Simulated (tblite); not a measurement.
C4H9N2PS.
SMILES: `CN1C=CN(C)[PH]1=S`

All values are computed: GFN2-xTB (tblite) harmonic vibrations without scaling, gas phase. This tight-binding method is rough: wavenumbers can miss measured ones by several per cent, in bad cases by 10 to 20. Modes of hydrogen on phosphorus can be 10 to 20 % off.

Harmonic wavenumbers (cm⁻¹): 59.3, 111.6, 119.5, 124.6, 144.6, 175.4, 238.3, 298.8, 343.0, 421.5, 462.3, 613.1, 680.3, 703.3, 735.3, 751.1, 788.4, 806.4, 924.5, 994.4, 1006.4, 1088.5, 1106.8, 1107.2, 1174.3, 1208.2, 1237.6, 1294.9, 1311.4, 1412.2, 1412.9, 1463.4, 1463.6, 1484.2, 1484.8, 1664.0, 2060.1, 2951.2, 2952.1, 2979.6, 2980.1, 2986.9, 2987.3, 3149.3, 3164.0.

A = 1758, B = 1662, C = 911.6 MHz; mass 148.022 u (most abundant isotopes); point group Cs, symmetry number 1.

Question: Zero-point energy?

Answer: Half the sum of the wavenumbers: 28313 cm⁻¹ = 80.95 kcal/mol.

Question: Entropy at 298.15 K, 1 bar (ideal gas, RRHO, classical rotation)?

Answer: Translation 40.91, rotation 29.18, vibration 27.83: S = 97.9 cal/(mol K).

Question: And Cp and H(298.15 K) − H(0)?

Answer: Cp = 36.35 cal/(mol K), of which vibrations give 28.40 (their classical limit is 45 R = 89.4); H(298.15 K) − H(0) = 6.79 kcal/mol without the zero-point energy, 4.42 from vibrations.

Question: Which modes carry the vibrational entropy at 298.15 K?

Answer: 59.3 cm⁻¹: 4.48; 111.6 cm⁻¹: 3.24; 119.5 cm⁻¹: 3.11; 124.6 cm⁻¹: 3.03; 144.6 cm⁻¹: 2.74; 175.4 cm⁻¹: 2.38 cal/(mol K); the other 39 give 8.85 together.

Question: How do the functions run with temperature in this model?

Answer: 
| T (K) | S (cal/(mol K)) | Cp (cal/(mol K)) | H − H(0) (kcal/mol) | G − H(0) (kcal/mol) | ln q(vib) |
| --- | --- | --- | --- | --- | --- |
| 100 | 69.3 | 19.1 | 1.30 | -5.63 | 1.43 |
| 200 | 85.2 | 27.8 | 3.65 | -13.40 | 4.04 |
| 300 | 98.1 | 36.5 | 6.86 | -22.58 | 6.58 |
| 500 | 120.7 | 52.4 | 15.83 | -44.52 | 11.47 |
| 800 | 149.0 | 67.9 | 34.08 | -85.13 | 18.33 |
| 1000 | 164.9 | 74.5 | 48.35 | -116.55 | 22.54 |

q(vib) and H(0) count from the zero-point level.

Hindered rotation and anharmonicity are outside this model.

Run time: the GFN2-xTB harmonic vibrations run behind this (17 atoms in its input) took 0.56 s on one thread of Arm Neoverse V2, with a peak memory of 0.18 GiB. The host was shared with other jobs, which can slow a run.
